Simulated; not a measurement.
`[CH3][SnH2][GeH3]` + `C[SiH2][GeH3]` → `C[SiH2][SnH2][CH3]` + digermane  (redistribution)

Isolated molecules relaxed with PBE0-D4/def2-TZVP; ΔE leaves out vibrations. CCSD(T)/CBS is the MP2 limit (def2-TZVPP, def2-QZVPP) plus CCSD(T) − MP2 in def2-TZVPP, frozen cores. Functionals use def2-TZVPP. B3LYP here is the variant with VWN-RPA as its local correlation; programs differ in this. def2 core potentials past Kr. For Ge, Sn outer-core shells are correlated without core-valence functions, which leaves a few kJ/mol of doubt a bond. Scalar relativity is left out up to krypton. Each species was taken in one conformer, which may not be the lowest.

| level | ΔE (kJ/mol) | difference from CCSD(T)/CBS |
| --- | --- | --- |
| PBE-D4 | 6.3 | -1.2 |
| r2SCAN-D4 | 7.3 | -0.2 |
| PBE0-D4 | 6.4 | -1.1 |
| B3LYP-D4 | 7.0 | -0.5 |
| ωB97X-V | 6.6 | -0.9 |
| ωB97M-V | 6.8 | -0.7 |
| B2PLYP | 7.0 | -0.5 |
| PBE | 6.8 | -0.7 |
| PBE0 | 6.9 | -0.6 |
| SCS-MP2/def2-TZVPP | 5.9 | -1.6 |
| CCSD/def2-TZVPP | 6.1 | -1.4 |
| CCSD(T)/def2-TZVPP | 5.9 | -1.6 |
| MP2/def2-QZVPP | 6.4 | -1.1 |
| SCS-MP2/def2-QZVPP | 6.4 | -1.1 |
| HF/CBS(def2) | 7.3 | -0.2 |
| CCSD/CBS(def2) | 7.7 | 0.2 |
| CCSD(T)/CBS | 7.5 | 0 |

Largest T1 diagnostic among the species: 0.012.

CCSD(T)/CBS has its own doubt, a few kJ/mol and more with outer-core shells, so smaller differences from it don't rank the levels.

Wall times of runs on species here (8 to 14 atoms): PBE-D4/def2-TZVPP single point (4 runs), 1.1 to 2.1 s each on 2 to 4 threads, plus one NVIDIA H100 GPU for one of the runs; PBE0-D4/def2-TZVP vibrational analysis (3 runs), 59 s to 1.8 min each on 2 to 4 threads. They ran on various AMD EPYC and Arm Neoverse processors (where recorded). Some hosts and some GPUs were shared with other jobs. The program was a development build.
